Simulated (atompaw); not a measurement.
Before and after: PAW (atompaw) potential for einsteinium

```json
{"Element": "einsteinium", "Generator": "atompaw 4.2.0.5", "Type": "PAW", "Functional": "PBE", "Relativity": "scalar-relativistic", "Frozen core": "[Xe] 4f14 5d10 6s2", "Valence charge": "19", "Reference configuration": "5f10 6p6 6d0 7s0 7p0 (charge +3)", "Partial waves": "7s (bound, empty): rc 3.00 bohr; 7s channel at 0.25 Ry: rc 2.25 bohr; 6p (bound): rc 2.65 bohr; 7p (bound, empty): rc 2.70 bohr; 6d (bound, empty): rc 3.00 bohr; 6d channel at -0.6 Ry: rc 3.00 bohr; 5f (bound): rc 0.85 bohr; 5f channel at -1.45 Ry: rc 0.85 bohr", "Local potential": "vpsmatchnc scheme with l = 4 at -0.5 Ry, radius 2.75 bohr", "Core correction": "smooth core density matched at 1.60 bohr", "Augmentation charge": "besselshape compensation charge, radius 2.95 bohr; PAW radius 3.00 bohr; waves and projectors: custom polynom vanderbiltortho"}
```

All-electron outer shells of the reference configuration (PBE, scalar-relativistic, ld1.x):

```json
{"shell": "5d", "level (eV)": "-161.84", "outermost node (bohr)": "0.38", "outermost maximum (bohr)": "0.69"}
{"shell": "6s", "level (eV)": "-87.16", "outermost node (bohr)": "0.67", "outermost maximum (bohr)": "1.15"}
{"shell": "6p", "level (eV)": "-52.25", "outermost node (bohr)": "0.77", "outermost maximum (bohr)": "1.41"}
{"shell": "5f", "level (eV)": "-33.87", "outermost node (bohr)": "0.38", "outermost maximum (bohr)": "0.84"}
{"shell": "7s", "level (eV)": "-24.26", "outermost node (bohr)": "1.49", "outermost maximum (bohr)": "2.73"}
{"shell": "6d", "level (eV)": "-23.45", "outermost node (bohr)": "0.92", "outermost maximum (bohr)": "1.95"}
{"shell": "7p", "level (eV)": "-17.02", "outermost node (bohr)": "1.86", "outermost maximum (bohr)": "3.46"}
```

Change: local potential ultrasoft scheme with l = 4 at -0.5 Ry, radius 2.75 bohr.

Cutoffs: the cutoffs (Ry, on a coarse ladder) from which the occupation-weighted sum of valence levels, in a spherical-Bessel basis at the reference potential, stays within 10 and 1 mRy of its value at 400 Ry; they do not see the model core or the augmentation charge, which bear on the density cutoff.

What does the change do?

The potential gets neither clearly harder nor softer (230 Ry and 300 Ry → 230 Ry and 300 Ry); the bound ghosts move from s to f, s; the range in which the p phases agree narrows (upper end 2.9 → -0.8); the range in which the d phases agree widens (upper end 1.3 → at the end of the scan). A state that the projectors do not describe sees the local part alone, so a deeper or shallower local part can create or remove a ghost.

```tsv
quantity	base	changed
cutoff, loose	230 Ry	230 Ry
cutoff, tight	300 Ry	300 Ry
bound ghosts	s	f, s
s: phases at 3.02 bohr within 0.05 rad from the reference energy up to (Ry; the scan ends near 5)	2.6	2.5
p: phases at 3.02 bohr within 0.05 rad from the reference energy up to (Ry; the scan ends near 5)	2.9	-0.8
d: phases at 3.02 bohr within 0.05 rad from the reference energy up to (Ry; the scan ends near 5)	1.3	to the end of the scan
f: phases at 3.02 bohr within 0.05 rad from the reference energy up to (Ry; the scan ends near 5)	3.9	-0.4
lowest overlap eigenvalue by channel	s 0.02, p 0.80, d 0.90, f 1.00	s 0.02, p 0.91, d 0.92, f 1.00
```

 A true bound ghost makes a file unfit for plane-wave use even where its test errors are small: the radial tests pick states by their node count and pass the ghost by. The cutoffs see the waves, projectors and local potential, not the compensation charge or the core.

Cost: of two timed runs behind this, the shorter took 14 s of wall time and the longer 15 s, on one thread (processor not recorded).
